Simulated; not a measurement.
Values are calculated unless marked as measured or tabulated.
All-electron atom: the nitrogen ion N4+ in 1s1 2s1 2p1 (not the ground configuration). Code: a radial shooting solver on a logarithmic mesh with Libxc functionals. Model: scalar-relativistic Kohn-Sham, AM05, spin-polarised, spherical densities, point nucleus; open shells are filled with parallel spins first.

Radial electron density D(r) = 4 pi r^2 rho(r):

| r (bohr) | D(r) (e/bohr) |
|---|---|
| 0.01908 | 0.4121 |
| 0.02312 | 0.5714 |
| 0.02801 | 0.7828 |
| 0.03421 | 1.070 |
| 0.04146 | 1.418 |
| 0.05023 | 1.839 |
| 0.06086 | 2.324 |
| 0.07434 | 2.866 |
| 0.09007 | 3.370 |
| 0.1091 | 3.782 |
| 0.1333 | 4.018 |
| 0.1615 | 3.978 |
| 0.1957 | 3.646 |
| 0.239 | 3.053 |
| 0.2896 | 2.407 |
| 0.3509 | 1.901 |
| 0.4286 | 1.701 |
| 0.5194 | 1.838 |
| 0.6293 | 2.114 |
| 0.7686 | 2.245 |
| 0.9314 | 2.009 |
| 1.128 | 1.452 |
| 1.378 | 0.7887 |
| 1.67 | 0.3236 |
| 2.024 | 0.09365 |
| 2.472 | 0.01660 |
| 2.995 | 0.001908 |

D(r) has 2 maxima, at r = 0.143, 0.750 bohr, and minima at 0.432 bohr, inside which lie 1.11 electrons.

Timing: the run behind this took 0.05 s on one thread (processor not recorded).
